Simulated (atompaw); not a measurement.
Pa: one change to a PAW (atompaw) potential, before and after

protactinium, PAW, made with atompaw 4.2.0.5 (PBE, scalar-relativistic). Core [Xe] 4f14 5d10, reference 5f2 6s2 6p6 6d1 7s2 7p0. Waves: 6s (bound); 7s (bound); 6p (bound); 7p (bound, empty); 6d (bound); 6d channel at 1.15 Ry; 5f (bound); 5f channel at 0.85 Ry. Local part: bessel scheme, radius 2.85 bohr. Core correction: smooth core density matched at 1.95 bohr. Augmentation charge: sinc compensation charge, radius 2.60 bohr; PAW radius 3.00 bohr; waves and projectors: bloechl.

All-electron outer shells of the reference configuration (PBE, scalar-relativistic, ld1.x):

```json
{"shell": "5p", "level (eV)": "-196.92", "outermost node (bohr)": "0.41", "outermost maximum (bohr)": "0.71"}
{"shell": "5d", "level (eV)": "-93.11", "outermost node (bohr)": "0.43", "outermost maximum (bohr)": "0.82"}
{"shell": "6s", "level (eV)": "-45.67", "outermost node (bohr)": "0.80", "outermost maximum (bohr)": "1.39"}
{"shell": "6p", "level (eV)": "-22.40", "outermost node (bohr)": "0.91", "outermost maximum (bohr)": "1.65"}
{"shell": "7s", "level (eV)": "-4.16", "outermost node (bohr)": "1.79", "outermost maximum (bohr)": "3.54"}
{"shell": "6d", "level (eV)": "-2.37", "outermost node (bohr)": "1.10", "outermost maximum (bohr)": "2.46"}
{"shell": "5f", "level (eV)": "-2.35", "outermost node (bohr)": "0.45", "outermost maximum (bohr)": "1.11"}
{"shell": "7p", "level (eV)": "-1.16", "outermost node (bohr)": "2.27", "outermost maximum (bohr)": "5.02"}
```

Change: local potential vpsmatchnc scheme with l = 4 at -0.5 Ry, radius 2.85 bohr.

Cutoffs: the cutoffs (Ry, on a coarse ladder) from which the occupation-weighted sum of valence levels, in a spherical-Bessel basis at the reference potential, stays within 10 and 1 mRy of its value at 400 Ry; they do not see the model core or the augmentation charge, which bear on the density cutoff.

What does the change do?

The potential gets harder (25 Ry and 35 Ry → 40 Ry and 50 Ry); the range in which the s phases agree narrows (upper end 4.1 → -0.1); the range in which the p phases agree narrows (upper end at the end of the scan → 1.0); neither file shows a bound ghost.

```tsv
quantity	base	changed
cutoff, loose	25 Ry	40 Ry
cutoff, tight	35 Ry	50 Ry
loose cutoff by channel (10 mRy a level)	s 12 Ry, p 12 Ry, d 8 Ry, f 21 Ry	s 30 Ry, p 30 Ry, d 18 Ry, f 35 Ry
bound ghosts	none	none
s: phases at 3.01 bohr within 0.05 rad from the reference energy up to (Ry; the scan ends near 5)	4.1	-0.1
p: phases at 3.01 bohr within 0.05 rad from the reference energy up to (Ry; the scan ends near 5)	to the end of the scan	1.0
d: phases at 3.01 bohr within 0.05 rad from the reference energy up to (Ry; the scan ends near 5)	to the end of the scan	3.2
f: phases at 3.01 bohr within 0.05 rad from the reference energy up to (Ry; the scan ends near 5)	4.9	to the end of the scan
lowest overlap eigenvalue by channel	s 0.36, p 0.52, d 0.70, f 1.00	s 0.13, p 0.35, d 0.52, f 1.00
```

 The cutoffs see the waves, projectors and local potential, not the compensation charge or the core.

Two timed runs behind this needed 25 s of wall time each, on one thread (processor not recorded).
